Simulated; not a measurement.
Reactions of `[OH][Al]([Cl])[O][SiH3]`.

Isolated molecules relaxed with PBE0-D4/def2-TZVP; ΔE leaves out vibrations. CBS: MP2 limit from def2 TZ/QZ plus the TZ coupled-cluster correction, frozen cores. This one scheme is used for every species. DFT in def2-TZVPP. For As, Br outer-core shells are correlated without core-valence functions, which leaves a few kJ/mol of doubt a bond. Scalar relativity is left out up to krypton. Each species was taken in one conformer, which may not be the lowest.

| reaction | CCSD(T)/CBS(def2) (kJ/mol) |
| --- | --- |
| `[OH][Al]([Cl])[O][SiH3]` + CH₄ → `[CH3][Al]([Cl])[O][SiH3]` + H₂O | 128 |
| `[OH][Al]([Cl])[O][SiH3]` + HCl → `[SiH3][O][Al]([Cl])[Cl]` + H₂O | -26 |
| `[OH][Al]([Cl])[O][SiH3]` + `C=CCF` → `[OH][Al]([F])[Cl]` + `C=CCO[SiH3]` | ? |
| `[OH][Al]([Cl])[O][SiH3]` + HBr → `[SiH3][O][Al]([Cl])[Br]` + H₂O | ? |
| `[OH][Al]([Cl])[O][SiH3]` + `[SiH3][O][Al]([Cl])[Br]` → `[OH][Al]([O][SiH3])[O][SiH3]` + `[Cl][Al]([Cl])[Br]` | 5 |
| `[OH][Al]([Cl])[O][SiH3]` → `[OH][Al]([OH])[Cl]` + `[SiH2]` | 343 |
| `[OH][Al]([Cl])[O][SiH3]` + `C=C(O)CS` → `[OH][Al]([SH])[O][SiH3]` + `C=C(O)CCl` | 64 |
| `[OH][Al]([Cl])[O][SiH3]` + `CC1(Cl)C[SiH2]1` → `[SiH3]C1(Cl)C[SiH2]1` + `C[O][Al]([OH])[Cl]` | 172 |
| `[OH][Al]([Cl])[O][SiH3]` + `C=CCCl` → `[SiH3]/C=C\CCl` + `[OH][Al]([OH])[Cl]` | ? |
| `[OH][Al]([Cl])[O][SiH3]` + `CC[AsH]C` → `C[AsH]C[SiH3]` + `C[O][Al]([OH])[Cl]` | 164 |

Task: Fill in the missing values. (Best estimate.)

Result: The calculation gave: `[OH][Al]([Cl])[O][SiH3]` + `C=CCF` → `[OH][Al]([F])[Cl]` + `C=CCO[SiH3]`: -20.1 kJ/mol; `[OH][Al]([Cl])[O][SiH3]` + HBr → `[SiH3][O][Al]([Cl])[Br]` + H₂O: -27.4 kJ/mol; `[OH][Al]([Cl])[O][SiH3]` + `C=CCCl` → `[SiH3]/C=C\CCl` + `[OH][Al]([OH])[Cl]`: +112.4 kJ/mol.

Largest T1 diagnostic: 0.014, for `[SiH2]`.

Wall times of runs on species here (2 to 13 atoms): PBE0-D4/def2-TZVPP single point (25 runs), 0.2 to 6 s each on 2 to 8 threads; PBE0-D4/def2-TZVP vibrational analysis (22 runs), 0.8 s to 3.7 min each on 2 to 8 threads, plus one NVIDIA H100 GPU for one of the runs. They ran on various AMD EPYC, Arm Neoverse and Intel Xeon processors (where recorded). Some hosts and some GPUs were shared, and the program was a development build.
